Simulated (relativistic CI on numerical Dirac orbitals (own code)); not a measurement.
What each ingredient does to the levels of Sg94+

Base calculation: Dirac-Coulomb-Breit CI, orbitals from a KLI potential per configuration, QED by a radiative potential, unscaled Slater integrals.

CI space (outside the closed core [Ne]): 3s2, 3s 3p, 3p2, 3s 3d, 3d2, 3p 3d, 3p 4s, 3s 4s, 3d 4s, 3s 4p, 3s 4d, 3s 4f, 3s 5s, 3s 5p, 4s2, 3s 5d. Levels of other configurations are missing.

The lowest level and the first level of each name with at least 55 % of one term (blank where a level has no safe partner in the second run):

| Level | Base (eV) | Shift (eV) |
| --- | --- | --- |
| 3s2 1S_0 | 0.00 | 0.00 |
| 3s 3p 3P°_0 | 255.97 | +16.22 |
| 3s 3p 3P°_1 | 283.07 | +16.24 |
| 3p2 3P_0 | 604.54 | +32.42 |
| 3s 3p 3P°_2 | 2499.37 | +16.67 |
| 3s 3p 1P°_1 | 2558.37 | +16.75 |
| 3p2 3P_1 | 2821.74 | +31.98 |
| 3s 3d 3D_1 | 2835.64 | +22.76 |
| 3p 3d 3F°_2 | 3106.60 | +38.08 |
| 3s 3d 3D_3 | 3266.06 | +20.80 |
| 3s 3d 1D_2 | 3292.99 | +20.91 |
| 3p2 3P_2 | 5075.45 | +33.58 |
| 3p2 1S_0 | 5107.54 | +33.60 |
| 3p 3d 3P°_1 | 5392.11 | +38.57 |
| 3p 3d 3P°_0 | 5392.60 | +38.57 |
| 3d2 3F_2 | 5694.66 | +43.57 |
| 3d2 3P_0 | 5739.47 | +43.55 |
| 3p 3d 3F°_4 | 5789.23 | +37.72 |
| 3p 3d 3D°_3 | 5833.99 | +37.72 |
| 3p 3d 1P°_1 | 5854.93 | +37.71 |
| 3d2 3F_3 | 6119.25 | +42.72 |
| 3d2 1G_4 | 6141.28 | +42.72 |

At this charge energies of transitions that change n are usually good to better than 1 %, and those within a shell (Δn = 0) to a few per cent.

Problem. One thing was changed in a second run, which moved the levels as shown. Which?
A. QED terms removed
B. Breit term removed
C. non-relativistic limit
D. configuration mixing switched off

Solution. A. QED terms removed. QED shifts follow the density of s (and p1/2) electrons at the nucleus, so configurations move by their count of such electrons; where none moves, the smaller shifts of p3/2 electrons and of j = l + 1/2 against j = l − 1/2 set the pattern.

LS names give the leading component of a level, which can be under half, so a name can repeat, a term be missing and a line seem to break the LS rules.

Of two timed runs behind this, the shorter took 0.28 s of wall time and the longer 0.76 s, on one thread (processor not recorded).
